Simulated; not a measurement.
Two members of one family (Series W(CH)X3), computed with an electronic-structure code in the gas phase; def2 core potentials for W, no spin–orbit coupling. The two geometries come from different levels. Names give formal oxidation states. The structures are stationary points that may keep the symmetry of their start. Remarks come from the PBE and PBE0 runs and from stability tests at other levels; not every state was tested.

First: W(CH)(NH2)3 (singlet, charge 0, PBE0-D4/def2-SVP geometry).

```tsv
atom	x (Å)	y (Å)	z (Å)
W1	-0.0099	-0.0064	0.0329
C2	-0.4980	-0.3180	1.6759
H3	-0.8048	-0.5139	2.7065
N4	1.8867	0.4574	0.2129
H5	2.4644	0.6961	-0.5923
H6	2.4430	0.5022	1.0596
N7	-1.1768	1.4743	-0.5055
H8	-1.8901	1.9405	0.0439
H9	-1.1305	1.8894	-1.4351
N10	-0.3648	-1.7112	-0.8685
H11	-0.1774	-1.8479	-1.8612
H12	-0.7418	-2.5627	-0.4690
```

| level | HOMO (eV) | LUMO (eV) | gap (eV) |
| --- | --- | --- | --- |
| PBE-D4/def2-TZVP | -5.27 | -0.87 | 4.40 |
| PBE-D4/def2-TZVPD | -5.37 | -1.07 | 4.30 |
| r2SCANh-D4/def2-TZVP | -5.92 | -0.34 | 5.58 |
| PBE0-D4/def2-SVP | -6.40 | -0.03 | 6.37 |
| ωB97M-V/def2-TZVP | -8.70 | 1.20 | 9.89 |

Metal–donor distances: 1 × C 1.74 Å, 3 × N 1.96 Å. Remarks: restricted SCF unstable in HF.

Second: W(CH)Me3 (singlet, charge 0, PBE-D4/def2-SVP geometry).

```xyz
15

W    -0.0483   -0.0503    0.0811
C    -0.8401   -0.8847    1.4158
H    -1.3349   -1.4070    2.2493
C    -1.4744   -0.2180   -1.4713
H    -1.0964    0.2964   -2.3875
H    -2.4523    0.2272   -1.1859
H    -1.6666   -1.2871   -1.7137
C     1.7173   -1.1830   -0.1796
H     2.3133   -0.7627   -1.0264
H     1.4992   -2.2524   -0.3888
H     2.3385   -1.1562    0.7432
C     0.2266    1.8959    0.8591
H     0.8263    1.8873    1.7946
H    -0.7530    2.3606    1.1080
H     0.7449    2.5339    0.1023
```

**Question.** Estimate how these quantities change from the first to the second (second minus first).

**Answer.** 
```json
{"level": "PBE-D4/def2-TZVP", "Δ HOMO (eV)": "-0.20", "Δ LUMO (eV)": "-1.26", "Δ gap (eV)": "-1.06"}
{"level": "PBE-D4/def2-TZVPD", "Δ HOMO (eV)": "-0.12", "Δ LUMO (eV)": "-1.09", "Δ gap (eV)": "-0.97"}
{"level": "r2SCANh-D4/def2-TZVP", "Δ HOMO (eV)": "-0.15", "Δ LUMO (eV)": "-1.33", "Δ gap (eV)": "-1.19"}
{"level": "PBE0-D4/def2-SVP", "Δ HOMO (eV)": "-0.17", "Δ LUMO (eV)": "-1.17", "Δ gap (eV)": "-1.00"}
{"level": "ωB97M-V/def2-TZVP", "Δ HOMO (eV)": "-0.13", "Δ LUMO (eV)": "-0.53", "Δ gap (eV)": "-0.41"}
```

Metal–donor distances: 4 × C 1.76 to 2.11 Å. Remarks: restricted SCF unstable in HF.

Cost: 20 timed runs behind this (inputs of 12 to 15 atoms) took 1.4 to 88 s of wall time each (median 7 s), on 4 threads of Arm Neoverse V1 or Arm Neoverse V2. Of these: PBE0-D4/def2-SVP single point (2 runs, 12 to 15 atoms), 1.4 to 1.7 s each; PBE0-D4/def2-TZVP single point (2 runs, 12 to 15 atoms), 4.1 to 4.8 s each; PBE-D4/def2-SVP relaxation (15 atoms), 8.5 s; PBE-D4/def2-TZVPD single point (4 runs, 12 to 15 atoms), 3 to 21 s each; PBE-D4/def2-TZVP single point (5 runs, 12 to 15 atoms), 1.9 to 11 s each; wB97M-V/def2-TZVP single point (3 runs, 12 to 15 atoms), 9.5 to 88 s each. The times give a sense of scale, and aren't a controlled comparison. The hosts were shared with other jobs. The program was a development build.
